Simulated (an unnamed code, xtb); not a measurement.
# Isomers of C2H9BOSi in order of energy

4 gas-phase structures of C2H9BOSi, from a drawn sample of its isomers (lower ones may exist). Each was relaxed with GFN2-xTB; where two conformers were screened, the lower at r2SCAN-D4/def2-SVP is listed:

A. `B[Si](C)(C)O`, a singlet
B. `B[C@@H](O)[SiH2]C`, a singlet
C. a singlet given by its coordinates
D. `BC[Si@@H](C)O`, a singlet

C (Å):

```json
{"atom": "C", "x (Å)": "-0.1756", "y (Å)": "0.4002", "z (Å)": "-1.7747"}
{"atom": "C", "x (Å)": "-0.5482", "y (Å)": "0.0836", "z (Å)": "0.9886"}
{"atom": "B", "x (Å)": "0.4978", "y (Å)": "1.5502", "z (Å)": "-0.8092"}
{"atom": "O", "x (Å)": "0.6640", "y (Å)": "0.7941", "z (Å)": "0.6623"}
{"atom": "Si", "x (Å)": "-1.1953", "y (Å)": "-0.7157", "z (Å)": "-0.6471"}
{"atom": "H", "x (Å)": "-0.2229", "y (Å)": "2.4660", "z (Å)": "-0.5897"}
{"atom": "H", "x (Å)": "1.6116", "y (Å)": "1.8528", "z (Å)": "-1.0880"}
{"atom": "H", "x (Å)": "-0.7935", "y (Å)": "0.8542", "z (Å)": "-2.5476"}
{"atom": "H", "x (Å)": "0.5796", "y (Å)": "-0.1785", "z (Å)": "-2.3126"}
{"atom": "H", "x (Å)": "-2.6541", "y (Å)": "-0.6212", "z (Å)": "-0.6798"}
{"atom": "H", "x (Å)": "-0.7897", "y (Å)": "-2.1311", "z (Å)": "-0.6143"}
{"atom": "H", "x (Å)": "-0.3353", "y (Å)": "-0.5982", "z (Å)": "1.8137"}
{"atom": "H", "x (Å)": "-1.2366", "y (Å)": "0.8436", "z (Å)": "1.3547"}
{"atom": "H", "x (Å)": "1.3495", "y (Å)": "0.1434", "z (Å)": "0.4693"}
```

Close contacts (Å): C1–B3 1.65, C1–Si5 1.89, C2–O4 1.44, C2–Si5 1.93, B3–O4 1.66, C1–H8 1.09, C1–H9 1.09, C2–H12 1.09, C2–H13 1.09, B3–H6 1.19, B3–H7 1.19, O4–H14 0.96, Si5–H10 1.46, Si5–H11 1.47.

Task: Estimate their order in r2SCAN-D4/def2-SVP energy at these geometries, lowest first.

Result: Calculated order at r2SCAN-D4/def2-SVP: D (0.000), A (0.601), C (1.485), B (1.836) eV.

Energies above the lowest of each column, in eV; the last columns are at B3LYP/def2-SVP geometries and were run for some of them only (a dash: not run or not comparable):

```json
{"structure": "D", "GFN2-xTB": "0.000", "HF/STO-3G": "0.276", "r2SCAN-D4/def2-SVP": "0.000", "B3LYP/def2-SVP": "0.000", "CCSD(T)/def2-SVP + ΔMP2/def2-TZVPP": "0.000"}
{"structure": "A", "GFN2-xTB": "0.684", "HF/STO-3G": "0.605", "r2SCAN-D4/def2-SVP": "0.601", "B3LYP/def2-SVP": "0.542", "CCSD(T)/def2-SVP + ΔMP2/def2-TZVPP": "0.546"}
{"structure": "C", "GFN2-xTB": "1.304", "HF/STO-3G": "0.000", "r2SCAN-D4/def2-SVP": "1.485", "B3LYP/def2-SVP": "1.547", "CCSD(T)/def2-SVP + ΔMP2/def2-TZVPP": "1.794"}
{"structure": "B", "GFN2-xTB": "1.632", "HF/STO-3G": "1.399", "r2SCAN-D4/def2-SVP": "1.836", "B3LYP/def2-SVP": "–", "CCSD(T)/def2-SVP + ΔMP2/def2-TZVPP": "–"}
```

CCSD(T)/def2-SVP + ΔMP2/def2-TZVPP puts D lowest of those it was run on; HF/STO-3G picks C. Flexible structures stand in one conformer each, not always the lowest. Frequencies (GFN2-xTB) were run for A, C, D alone. The ΔMP2 step shifts differences by up to 0.324 eV, which makes them less sure. ΔMP2 is the change of the MP2 energy from the smaller to the larger basis.

Over these structures GFN2-xTB departs from r2SCAN-D4/def2-SVP by 0.117 eV on average once a common shift is removed. The r2SCAN-D4/def2-SVP energy: about 4.5 s on a shared host (unnamed code, xtb 6.7.1).

Hardware used for the timed runs behind this: 2 threads of AMD EPYC (Zen 3). The machines were shared, and the unnamed code was a development build.
